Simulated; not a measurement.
H$_{7}$NSi$_{2}$, charge -1, doublet, geometry from GFN2-xTB (a state made from the parent by changing its charge; the spin is typed, not shown lowest) (a gas-phase anion, which may not be bound at this level). Base run: MP2/STO-3G.

Here is a job for the program.
Input:
```yaml
crystal:
  periodic: [false, false, false]
  atoms:
    - {symbol: Si, position_ang: [1.61020685, -0.06981424, 0.15318059]}
    - {symbol: N, position_ang: [-0.07554875, -0.50750015, -0.30506465]}
    - {symbol: Si, position_ang: [-1.51933345, 0.33207287, -0.04579283]}
    - {symbol: H, position_ang: [2.17352014, -1.20371441, -0.73162066]}
    - {symbol: H, position_ang: [1.18092653, 1.29518758, 0.69180555]}
    - {symbol: H, position_ang: [2.10678990, -0.63600576, 1.45820873]}
    - {symbol: H, position_ang: [-0.12425191, -1.28894166, -0.94326770]}
    - {symbol: H, position_ang: [-2.63063371, -0.55357444, -0.48159288]}
    - {symbol: H, position_ang: [-1.76361176, 1.62045103, -0.75044676]}
    - {symbol: H, position_ang: [-1.68612541, 0.64747801, 1.38893781]}
basis:
  gaussian:
    orbitals: STO-3G
total_charge: -1
magnetization: {spin_polarized: true, initial_magnetization: 1}
correlation: {method: mp2}
```

The base run was repeated with changes; each row names its change, and settings that it needs were set with it.

| change | ΔE vs base (kcal/mol) | SCF-reference <S^2> |
|---|---|---|
| base | 0.000 | 0.766 |
| charge = -1; multiplicity = 6 | 474.9 | 8.778 |
| charge = 0; multiplicity = 3 | -28.78 | 2.024 |
| charge = 1; multiplicity = 2 | -38.12 | 0.769 |
| charge = -1; multiplicity = 4 | 199.3 | 3.774 |
| charge = 0; multiplicity = 1 | -150.5 | 0.000 |
| charge = -2; multiplicity = 1 | 381.3 | 0.000 |

All states are at the same geometry, so the differences are vertical. Another spin state of an ion may lie lower. Anions depend strongly on diffuse functions, and one that lies above the neutral species isn't bound at this level. A row whose <S^2> is well above S(S+1) is a mixture of spin states.
